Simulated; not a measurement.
Correlation energies from several functionals, in hartree. Species: Zr4+ [Kr]; C3+ [He] 2s1; Rb4+ [Ar] 3d10 4s2 4p3; Be3+ 1s1; Xe [Xe]. Method: non-relativistic Kohn-Sham, PBE, spin-polarised, spherical densities, point nucleus; computed with a radial shooting solver on a logarithmic mesh with Libxc functionals. Every spin shell is full or empty, so the densities are truly spherical. Functionals are evaluated on that one density, not self-consistently.

| functional | Zr4+ | C3+ | Rb4+ | Be3+ | Xe |
|---|---|---|---|---|---|
| PW92 | -3.4742 | -0.20312 | -3.1305 | -0.037695 | -5.1784 |
| VWN5 | -3.4898 | -0.20411 | -3.1455 | -0.037627 | -5.2004 |
| Wigner | -1.9385 | -0.11268 | -1.7029 | 0 | -2.8816 |
| PBE | -1.8551 | -0.056357 | -1.6466 | -0.0061850 | -2.9169 |
| LYP | -1.8258 | -0.071329 | -1.6388 | 0 | -2.7456 |
| OP (B88) | -1.7764 | -0.075888 | -1.5782 | 0 | -2.6664 |
| r2SCAN | -1.8595 | -0.054809 | -1.6646 | 0 | -2.9247 |
| B95 | -2.2742 | -0.073136 | -2.0137 | 0 | -3.5543 |

Timing: 5 timed runs behind this took 0.1 to 0.32 s of wall time each (median 0.26 s), on one thread (processor not recorded).
